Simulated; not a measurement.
Question: Valence configurations of Rn3+. Calculated with a radial shooting solver on a logarithmic mesh with Libxc functionals: non-relativistic Kohn-Sham, TPSS, spin-polarised, spherical densities, point nucleus; open shells are filled with parallel spins first (spin-orbit coupling, left out, can overturn this in heavy ions); meta-GGA in the generalised Kohn-Sham scheme; relativity is left out, which matters for an element this heavy. Order these by energy: [Xe] 4f12.5 5d10 6s2 6p4.5; [Xe] 4f14 5d10 6s1.5 6p3.5; [Xe] 4f13 5d10 6s2 6p4; [Xe] 4f14 5d10 6s1 6p4; [Hg] 6p3; [Xe] 4f14 5d9 6s2 6p4; [Xe] 4f14 5d9.5 6s2 6p3.5; [Xe] 4f14 5d8 6s2 6p5; [Xe] 4f13.5 5d10 6s2 6p3.5; [Xe] 4f13.5 5d9 6s2 6p4.5.

Answer: From the lowest, in eV above it: [Hg] 6p3 0.000; [Xe] 4f14 5d10 6s1.5 6p3.5 5.233; [Xe] 4f14 5d10 6s1 6p4 10.481; [Xe] 4f14 5d9.5 6s2 6p3.5 25.299; [Xe] 4f14 5d9 6s2 6p4 51.315; [Xe] 4f14 5d8 6s2 6p5 105.55; [Xe] 4f13.5 5d10 6s2 6p3.5 123.37; [Xe] 4f13.5 5d9 6s2 6p4.5 177.46; [Xe] 4f13 5d10 6s2 6p4 251.94; [Xe] 4f12.5 5d10 6s2 6p4.5 385.82. NIST lists [Hg] 6p3 as the ground configuration; this level of theory agrees among the configurations tried. The energies are those of spherical high-spin densities, not of single terms. Relativity is left out, which favours d and f over s occupation in heavy atoms.

Cost: 10 timed runs behind this took 0.25 to 0.27 s of wall time each (median 0.26 s), on one thread (processor not recorded).
